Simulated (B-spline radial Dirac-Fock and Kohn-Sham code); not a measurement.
## Fm⁷⁰⁺: scattering cross sections and density moments

System: fermium as Fm⁷⁰⁺, [Ar] 3d10 4s2.

Input of the calculation (task.json; shells as n, l, electrons):

```json
{"items": [{
  "Z": 100,
  "q": 70,
  "cfg": [[1, 0, 2], [2, 0, 2], [2, 1, 6], [3, 0, 2], [3, 1, 6], [3, 2, 10], [4, 0, 2]],
  "A": 257,
  "rrms": 5.8852,
  "do": ["scatter"],
  "s": [0.0, 0.06, 0.08, 0.1, 0.12, 0.15, 0.18, 0.22, 0.27, 0.33, 0.41, 0.5, 0.61, 0.75, 0.92, 1.13, 1.38, 1.7, 2.09, 2.56, 3.14, 3.85, 4.73],
  "pz": [0, 0.1, 0.14, 0.19, 0.25, 0.34, 0.47, 0.64, 0.87, 1.2, 1.6, 2.2, 3.0, 4.1, 5.6, 7.6, 10.0, 14.0, 19.0, 26.0, 36.0],
  "hv_scatter": [1000, 2000, 20000, 30000, 50000, 100000, 500000, 1000000]
}]}
```

Run with: `python xray_run.py task.json out`

Calculated with a radial B-spline solver, using relativistic Hartree-Fock (Dirac-Fock) wave functions, averaged over the configuration.

| Property | Result |
| --- | --- |
| Sum of ⟨r⟩ | 3.153 bohr |
| Sum of ⟨r²⟩ | 0.4922 bohr² |
| Sum of ⟨1/r⟩ | 743.65 per bohr |
| Langevin diamagnetic susceptibility | -0.390 × 10⁻⁶ cm³/mol |
| Lamb shielding (α²/3)Σ⟨1/r⟩ | 13200 ppm |

Coherent scattering is the Thomson cross section weighted by f₀², without anomalous dispersion; incoherent scattering is Klein-Nishina weighted by S. The Lamb formula is the non-relativistic shielding expression. Electron correlation is left out. A dash stands where the photon energy is too low for the impulse approximation behind that column.

```tsv
hν (keV)	coherent (b)	incoherent (b)	incoherent per electron (b)
1	598.3	–	–
2	596.8	–	–
20	455.1	–	–
30	350.7	3.617	0.121
50	205.9	5.832	0.194
100	79.03	8.519	0.284
500	5.236	7.908	0.264
1000	1.432	6.090	0.203
```

Incoherent scattering overtakes coherent scattering between 100 and 500 keV.
